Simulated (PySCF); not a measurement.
Precursor series M(amd)X3, M = Zr. Isolated molecules, 0 K electronic values unless said otherwise. One relaxed conformer stands for each flexible species; it need not be the lowest.

All values below come from B3LYP-D3(BJ)/def2-TZVP // BP86-D3(BJ)/def2-SVP (PySCF). All candidates: neutral, multiplicity 1. B3LYP has the VWN-RPA correlation part, as in Gaussian. 

```yaml
LUMO: -2.48 eV
HOMO: -7.62 eV
HOMO–LUMO gap: 5.14 eV
```

Task: Which member has these values?
A) [Zr(formamidinato)(Cl)3]
B) [Zr(formamidinato)(NH2)3]
C) [Zr(formamidinato)(F)3]
D) [Zr(formamidinato)(H)3]

Result: A, [Zr(formamidinato)(Cl)3]. The others give [Zr(formamidinato)(NH2)3]: -0.48 eV, -6.17 eV, 5.69 eV; [Zr(formamidinato)(F)3]: -1.66 eV, -7.48 eV, 5.82 eV; [Zr(formamidinato)(H)3]: -1.87 eV, -7.03 eV, 5.16 eV
